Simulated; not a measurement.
Reaction (silylene formation by 1,1-elimination): `CCC[SiH2]O` → `CCC` + `O[SiH]`

Program: an electronic-structure code. Geometries: PBE0-D4/def2-TZVP. ΔE: electronic, gas phase. CCSD(T)/CBS is the MP2 limit (def2-TZVPP, def2-QZVPP) plus CCSD(T) − MP2 in def2-TZVPP, frozen cores. This one scheme is used for every species. Functionals use def2-TZVPP. B3LYP here is the variant with VWN-RPA as its local correlation; programs differ in this. Each species was taken in one conformer, which may not be the lowest.

| level | ΔE (kcal/mol) | difference from CCSD(T)/CBS |
| --- | --- | --- |
| r2SCAN-D4 | 45.4 | 3.1 |
| PBE0-D4 | 44.2 | 1.9 |
| ωB97X-V | 44.2 | 1.9 |
| ωB97M-V | 40.8 | -1.5 |
| B2PLYP | 39.4 | -2.9 |
| r2SCAN | 44.6 | 2.3 |
| B3LYP | 35.9 | -6.4 |
| HF/def2-TZVPP | 38.6 | -3.7 |
| CCSD/def2-TZVPP | 40.3 | -2.0 |
| CCSD(T)/def2-TZVPP | 40.8 | -1.5 |
| HF/def2-QZVPP | 38.6 | -3.7 |
| MP2/def2-QZVPP | 45.6 | 3.3 |
| SCS-MP2/def2-QZVPP | 43.0 | 0.7 |
| HF/CBS(def2) | 38.6 | -3.7 |
| MP2/CBS(def2) | 46.3 | 4.0 |
| CCSD/CBS(def2) | 41.8 | -0.5 |
| CCSD(T)/CBS | 42.3 | 0 |

Largest T1 diagnostic among the species: 0.016.

In def2-TZVPP, CCSD(T) changes the Hartree–Fock value by +2.2 kcal/mol (the triples alone add +0.5 kcal/mol) and MP2 changes it by +6.2 kcal/mol. From PBE to PBE0 (25 % exact exchange), in def2-TZVPP and without D4, ΔE moves by +3.7 kcal/mol. The D4 term adds +4.3 kcal/mol with B3LYP and +2.4 kcal/mol with PBE0; it sums over pairs of atoms, weighted by their polarisabilities, and B3LYP, whose exchange is more repulsive, gets the larger term.

CCSD(T)/CBS has its own doubt, a few kJ/mol and more with outer-core shells, so smaller differences from it don't rank the levels.

Wall-clock times of runs on species here (4 to 15 atoms): PBE0-D4/def2-TZVPP single point (3 runs), 0.3 to 3.5 s each; wB97X-V/def2-TZVPP single point (3 runs), 0.95 to 8.5 s each; PBE0-D4/def2-TZVP relaxation (3 runs), 2.1 to 35 s each; CCSD(T)/def2-TZVPP single point (3 runs), 1 s to 10 min each. They ran on 2 to 4 threads of AMD EPYC 7B13 or Arm Neoverse V2 (where recorded). Some hosts were shared with other jobs. The program was a development build.
